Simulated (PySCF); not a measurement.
Al2(mu-NH2)2(F)4 (Al2F4H4N2), SMILES [NH2][Al]([F])[F].[NH2][Al]([F])[F] (of the two monomers; the molecule is their bridged dimer), neutral, multiplicity 1.

The structure is a stationary point at B3LYP-D3(BJ)/def2-SVP. The isomer is the one that the SMILES or the coordinates give; other isomers of the formula were not compared. The values are those of a single conformer.

Method: B3LYP-D3(BJ)/def2-SVP (PySCF).

Frequencies are harmonic and unscaled.

Computed normal modes with their intensities:
```
mode  ν (cm⁻¹)  IR (km/mol)  moving atoms (share of kinetic energy)
----  --------  -----------  --------------------------------------
1           49         10.4                          F 80 %, N 15 %
2          103          0.0                                  F 99 %
3          129          0.0                         F 66 %, Al 30 %
4          162          0.0                                  F 94 %
5          194          0.0                  N 40 %, H 30 %, F 30 %
6          224          0.7         H 44 %, N 25 %, F 20 %, Al 11 %
7          226         81.5                 F 52 %, N 25 %, Al 19 %
8          226         76.8                 F 71 %, Al 16 %, N 12 %
9          254          0.0          Al 49 %, F 31 %, N 11 %, H 9 %
10         380          0.0                  Al 49 %, F 41 %, N 8 %
11         497          0.0                 N 57 %, Al 31 %, H 12 %
12         530         19.6         N 44 %, H 23 %, F 18 %, Al 15 %
13         548          0.0                          H 70 %, N 29 %
14         611          0.0                  N 76 %, F 11 %, H 10 %
15         648        248.7                         Al 47 %, N 44 %
16         663         37.7                  H 54 %, N 33 %, F 13 %
17         764         72.0                 F 61 %, Al 27 %, H 11 %
18         765          0.0                                  H 99 %
19         789          0.0                          H 83 %, F 15 %
20         813          0.0                         F 53 %, Al 44 %
21         852          0.0                          H 76 %, N 23 %
22         883        652.1                  H 62 %, N 27 %, Al 8 %
23         961          0.0                 Al 52 %, F 36 %, H 13 %
24         962        309.5                         Al 55 %, F 40 %
25        1543        113.6                           H 91 %, N 9 %
26        1553          0.0                                  H 93 %
27        3490         89.4                                  H 95 %
28        3492          0.0                                  H 95 %
29        3559        105.0                           H 92 %, N 8 %
30        3560          0.0                           H 92 %, N 8 %
```
